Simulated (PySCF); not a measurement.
Level of theory: delta-SCF UKS SCAN, pcX-2 on the ionised atom, pcseg-1 elsewhere, spin-free X2C (PySCF). Geometries: PBE0-D3(BJ)/def2-SVP; isolated species, one conformer each. Values against the vacuum level.

Problem. Rank by computed C 1s binding energy, lowest first.
A. C1 in `[CH2:1]=[CH:2][CH2:3][O:4][C:5]([CH3:6])=[O:7]`
B. C3 in `[CH3:1][CH2:2][CH2:3][SiH2:4][SiH3:5]`
C. C6 in `[CH3:1][O:2][C:3](=[O:4])[CH:5]1[CH2:6][CH2:7]1`
D. C1 in `[CH2:1]=[N:2][C@@H:3]1[CH2:4][O:5][GeH2:6][O:7]1`

Solution. B (290.09 eV), A (290.49 eV), C (290.92 eV), D (291.56 eV).

The highest is bonded to N (double bond) and 2 H, the lowest to C, 2 H and Si; the range is 1.47 eV.

Problem. Order these sites by rising O 1s binding energy.
A. O7 in `[CH2:1]=[N:2][C@@H:3]1[CH2:4][O:5][GeH2:6][O:7]1`
B. Oxygen in `[SiH2]([O][GeH3])N`
C. O4 in `[CH2:1]=[CH:2][CH2:3][O:4][C:5]([CH3:6])=[O:7]`
D. O4 in `[CH3:1][O:2][C:3](=[O:4])[CH:5]1[CH2:6][CH2:7]1`

Solution. B (537.05 eV), D (537.37 eV), A (537.76 eV), C (539.16 eV).

The highest is bonded to 2 C, the lowest to Ge and Si; the range is 2.11 eV.

Cost: 5 timed runs behind this (inputs of 11 to 17 atoms) needed 20 to 71 s of wall time each (median 53 s), on one thread of Arm Neoverse V1 (where recorded). Some hosts were shared, so the times are rough.
